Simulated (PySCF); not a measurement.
# Level sweep

C₃H₄GeO.
InChI=1S/C3H4GeO/c1-2-4-3-5/h1,3H,4H2

PySCF, dipoles from the SCF density, polarisabilities from static response with core orbitals frozen. Geometry: PBE0-D3(BJ)/def2-SVP, one conformer, isolated molecule. The LDA/def2-SVPD calculation is non-relativistic and has no spin–orbit coupling, an omission that weighs most on germanium.

The anisotropy is √(½[(α1 − α2)² + (α2 − α3)² + (α3 − α1)²]).

```
              level  μ (D)  α (au)  anisotropy (au)
      LDA/def2-SVPD  2.013   73.16            38.94
      PBE/def2-SVPD  2.003   72.08            38.70
    B3LYP/def2-SVPD  2.277   69.51            36.05
     PBE0/def2-SVPD  2.273   68.63            35.62
BHandHLYP/def2-SVPD  2.566   66.45            33.78
CAM-B3LYP/def2-SVPD  2.415   67.86            34.38
  wB97X-D/def2-SVPD  2.397   67.93            34.02
  LC-wPBE/def2-SVPD  2.438   65.81            33.14
       HF/def2-SVPD  2.959   63.78            31.87
        PBE0/6-31G*  2.117   55.84            38.87
      PBE0/def2-SVP  2.073   58.41            37.68
   PBE0/aug-cc-pVDZ  2.168   69.90            36.38
     PBE0/def2-TZVP  2.158   65.60            37.74
    PBE0/def2-TZVPD  2.199   70.03            35.87
```

The dipole runs from 2.00 D (PBE/def2-SVPD) to 2.96 D (HF/def2-SVPD). No reference polarisability is at hand; against PBE0 in the largest diffuse basis at hand (def2-TZVPD) the other PBE0 rows deviate by 6-31G* -20%, def2-SVP -17%, def2-SVPD -2%, aug-cc-pVDZ 0%, def2-TZVP -6%. In one basis (def2-SVPD) the functionals order the polarisability from HF (lowest) to LDA (highest), a spread of 15%. With PBE0 the polarisability is 59.95 au without diffuse functions (mean of 6-31G*, def2-SVP and def2-TZVP) and 69.52 au with them (mean of def2-SVPD, aug-cc-pVDZ and def2-TZVPD).

Cost: 14 timed runs behind this (inputs of 9 atoms) took 8.3 to 61 s of wall time each (median 42 s), on one thread of Arm Neoverse V1. For example: TDDFT PBE0/6-31G*, 8.3 s; TDDFT PBE0/def2-TZVP, 22 s; TDDFT wB97X-D/def2-SVPD, 33 s; TDDFT LDA/def2-SVPD, 44 s; TDDFT LC-wPBE/def2-SVPD, 47 s; TDDFT CAM-B3LYP/def2-SVPD, 61 s. Each time covers all that its run computed. The hosts were shared with other jobs, which can slow a run.
